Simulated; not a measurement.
`[NH2][GeH2][CH2]O` + `BO` → `O[BH][GeH2][CH2]O` + NH₃  (formal exchange of groups at a Ge–N bond)

Isolated molecules relaxed with PBE0-D4/def2-TZVP; ΔE leaves out vibrations. CCSD(T)/CBS adds triple-zeta CCSD(T) − MP2 to the extrapolated MP2 energy (def2 sets, frozen cores). This one scheme is used for every species. DFT in def2-TZVPP. For Ge outer-core shells are correlated without core-valence functions, which leaves a few kJ/mol of doubt a bond. Scalar relativity is left out up to krypton. Each species was taken in one conformer, which may not be the lowest.

`[NH2][GeH2][CH2]O`:

Cartesian coordinates in Å:
```
N -0.055 0.975 -1.230
Ge -0.255 0.695 0.598
C 0.069 -1.249 0.670
O 1.015 -1.572 -0.323
H -0.921 1.001 -1.751
H 0.483 1.794 -1.472
H -1.650 1.121 1.104
H 0.847 1.516 1.290
H 0.467 -1.547 1.643
H -0.878 -1.787 0.523
H 0.876 -0.947 -1.053
```

`BO`:

Z-matrix (Å, degrees):
```
B
O 1 1.348
H 1 1.196 2 116.8
H 1 1.202 2 120.7 3 -180.0
H 2 0.961 1 113.5 3 180.0
```

`O[BH][GeH2][CH2]O`:

Cartesian coordinates in Å:
```
O -1.933 -0.503 1.400
B -1.570 0.696 0.898
Ge 0.177 0.794 -0.216
C 1.137 -0.931 -0.383
O 2.275 -0.868 -1.223
H -2.752 -0.481 1.906
H -2.260 1.661 1.106
H -0.146 1.261 -1.659
H 1.141 1.853 0.362
H 1.497 -1.228 0.604
H 0.433 -1.707 -0.710
H 2.000 -0.548 -2.086
```

NH₃:

```xyz
4

N     0.060    0.038   -0.273
H     0.055   -0.943   -0.022
H     0.736    0.495    0.326
H    -0.851    0.410   -0.032
```

CCSD(T)/CBS gives +21.4 kJ/mol.

Task: Another level gave +25.1 kJ/mol. Which?
A. PBE-D4/def2-TZVPP
B. SCS-MP2/def2-TZVPP
C. r2SCAN-D4/def2-TZVPP
D. ωB97X-V/def2-TZVPP

Result: D. ωB97X-V 25.1, SCS-MP2/def2-TZVPP 30.6, r2SCAN-D4 20.9, PBE-D4 15.4 kJ/mol.

Largest T1 diagnostic among the species: 0.014.

CCSD(T)/CBS has its own doubt, a few kJ/mol and more with outer-core shells, so smaller differences from it don't rank the levels.

Wall-clock times of runs on species here (4 to 12 atoms): PBE-D4/def2-TZVPP single point (4 runs), 0.75 to 4 s each on 2 to 4 threads; r2SCAN-D4/def2-TZVPP single point (4 runs), 1.4 to 7.5 s each on 2 to 4 threads; PBE0-D4/def2-TZVP vibrational analysis (2 runs), 7.5 to 13 s each on 2 threads; CCSD(T)/def2-TZVPP single point (4 runs), 1.6 s to 4.8 min each on 2 to 4 threads. They ran on various AMD EPYC, Arm Neoverse and Intel Xeon processors (where recorded). Some hosts were shared, and the program was a development build.
